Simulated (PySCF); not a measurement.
Calculation: PySCF with PBE-D3(BJ)/def2-TZVP // PBE-D3(BJ)/def2-SVP. Isolated molecules, 0 K electronic values unless said otherwise. 

Reference species: [Zn(F)(Cl)] (neutral, multiplicity 1).

```
Quantity                                  Result
----------------------------------------  ------
coordination number                            2
charge on the central atom (meta-Löwdin)  1.28 e
```

Changed species: [Zn(F)2] (Y = F; the reference has Y = Cl).

Problem. What does the change do to the charge on the central atom (meta-Löwdin)?

Solution. The charge on the central atom (meta-Löwdin) rises by 0.09 e, to 1.37 e.
